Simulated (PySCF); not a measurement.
# Bond curve of AcS

Set-up: Ac ANO-RCC-VDZP, S ANO-RCC-VDZP; spin-free X2C with a Gaussian nucleus (PySCF 2.14). Energies in eV from Ac (6d1 7s2) + S in their ground configurations at the same level. State: doublet, about 0.1 electrons in the 5f shell (Mulliken).

All columns are MN15. A positive dipole means Ac(−)S(+).

| R (Å) | E (eV) | μ (D) | Mulliken charge on Ac (basis-dependent) | HOMO (eV) | LUMO (eV) | Mayer bond order | ⟨S²⟩ |
| --- | --- | --- | --- | --- | --- | --- | --- |
| 2.144 | -3.519 | -5.03 | 0.36 | -4.82 | -1.92 | 2.58 | 0.75 |
| 2.244 | -4.406 | -5.87 | 0.39 | -4.93 | -2.05 | 2.50 | 0.75 |
| 2.343 | -4.883 | -6.62 | 0.42 | -5.05 | -2.19 | 2.44 | 0.75 |
| 2.418 | -5.043 | -7.14 | 0.44 | -5.13 | -2.31 | 2.40 | 0.75 |
| 2.493 | -5.076 | -7.60 | 0.46 | -5.22 | -2.43 | 2.37 | 0.75 |
| 2.568 | -5.012 | -8.02 | 0.48 | -5.29 | -2.56 | 2.34 | 0.75 |
| 2.667 | -4.817 | -8.48 | 0.50 | -5.40 | -2.74 | 2.29 | 0.75 |
| 2.792 | -4.462 | -8.82 | 0.51 | -5.52 | -3.00 | 2.23 | 0.76 |
| 2.942 | -3.974 | -8.65 | 0.51 | -5.67 | -3.25 | 2.06 | 0.77 |

A fit through these points gives, at Re = 2.478 Å, μ = -7.51 D and dμ/dR = -6.05 D/Å; the reduced mass is 28.03 u.

Task: How strong is the fundamental in the double-harmonic approximation, I = 42.26·(dμ/dR)²/μred km/mol?

Result: I = 42.26·(-6.05)²/28.03 = 55.2 km/mol at MN15.

Spin–orbit coupling is left out, which matters for elements this heavy, above all for dissociation energies. The state is the lowest single determinant that the PBE0 search found; with open d or f shells the true ground state can be another one.
